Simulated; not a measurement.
`CB(C)Cl` + `[OH][Ga]([F])[F]` → `C[O][Ga]([F])[F]` + `CBCl` at 500 K and 1 bar (substitution at a C–B bond).

Computed with an electronic-structure code on PBE0-D4/def2-TZVP structures; ΔE is electronic, products minus reactants. CCSD(T)/CBS is the MP2 limit (def2-TZVPP, def2-QZVPP) plus CCSD(T) − MP2 in def2-TZVPP, frozen cores. For Ga outer-core shells are correlated without core-valence functions, which leaves a few kJ/mol of doubt a bond. Scalar relativity is left out up to krypton. One conformer a species, not always the lowest.

| species | CCSD(T)/CBS energy (Eh) | H − E (kJ/mol) | S (J/(mol·K)) |
| --- | --- | --- | --- |
| `CB(C)Cl` | -564.35192 | 245.2 | 374.9 |
| `[OH][Ga]([F])[F]` | -2199.41346 | 80.0 | 355.7 |
| `C[O][Ga]([F])[F]` | -2238.65049 | 163.6 | 414.7 |
| `CBCl` | -525.07110 | 160.2 | 325.9 |

H − E and S are ideal-gas, rigid-rotor, harmonic terms from PBE0-D4/def2-TZVP, for one conformer and one mirror image of each species. 1 Eh = 2625.50 kJ/mol, R = 8.31446 J/(mol·K).

**Question.** By hand: ΔE, ΔH, ΔS and ΔG.

**Answer.** ΔE = (-2238.65049) + (-525.07110) − (-564.35192) − (-2199.41346) = 0.04379 Eh = 115.0 kJ/mol. Δ(H − E) = 163.6 + 160.2 − 245.2 − 80.0 = -1.4, so ΔH = 113.6 kJ/mol. ΔS = 414.7 + 325.9 − 374.9 − 355.7 = 10.0 J/(mol·K). ΔG = 113.6 − 500 × (10.0)/1000 = 108.6 kJ/mol.

**Question.** By hand: the equilibrium constant, and the temperature at which ΔG would vanish if ΔH and ΔS stayed fixed.

**Answer.** log₁₀ K = −ΔG/(RT ln 10) = -11.3. ΔG = 0 at ΔH/ΔS = 11360 K, far beyond where these terms or the molecules hold.

The number of gas molecules stays the same, so ΔS is small and ΔH decides. A doubt of 5 kJ/mol in ΔE shifts log₁₀ K by 0.5 here. Other conformers and mirror images would add mixing entropy, several J/(mol·K) or more a flexible species. Modes under 60 cm⁻¹, often nearly free rotors, make the harmonic entropy too high. These are equilibria of isolated gas molecules and say nothing of rates. Largest T1 diagnostic: 0.015 (customary marks: 0.02 for closed shells, 0.045 for open ones).

Wall times of runs on species here (5 to 10 atoms): PBE0-D4/def2-TZVPP single point (4 runs), 1.1 to 7 s each; MP2/def2-QZVPP single point (4 runs), 6.5 to 46 s each; PBE0-D4/def2-TZVP relaxation (4 runs), 9 s to 2 min each; CCSD(T)/def2-TZVPP single point (4 runs), 13 s to 3.3 min each; PBE0-D4/def2-TZVP vibrational analysis (4 runs), 33 s to 5.2 min each. They ran on 2 to 4 threads of Arm Neoverse V1 (where recorded). Some hosts were shared, and the program was a development build.
